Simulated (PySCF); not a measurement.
Si(I)2(Me)(OH) (CH4I2OSi), SMILES I[Si](I)(C)O.

The structure is a stationary point at B3LYP-D3(BJ)/def2-SVP. This is a generated structure with no PubChem entry under its InChIKey; it may be hypothetical. The def2 effective core potentials stand for the cores of I; spin–orbit coupling is left out. Other conformers were not sampled.

Vertical ionisation energy (IE) and electron affinity (EA) in eV. Rows of orbital energies are one-electron estimates. Where ΔSCF, EOM or ADC give a negative EA the extra electron is unbound and the value depends on the basis.

```csv
level,IE,EA
"−ε(HOMO), −ε(LUMO), PBE0/def2-TZVP (PySCF)",[?],[?]
"−ε(HOMO), −ε(LUMO), PBE/def2-TZVP (PySCF)",6.33,1.98
```

**Question.** Complete the blanks. (An estimate is asked for; the answer gives what the named calculation found.)

**Answer.** 
- −ε(HOMO), −ε(LUMO), PBE0/def2-TZVP (PySCF), IE: 7.46
- −ε(HOMO), −ε(LUMO), PBE0/def2-TZVP (PySCF), EA: 1.18
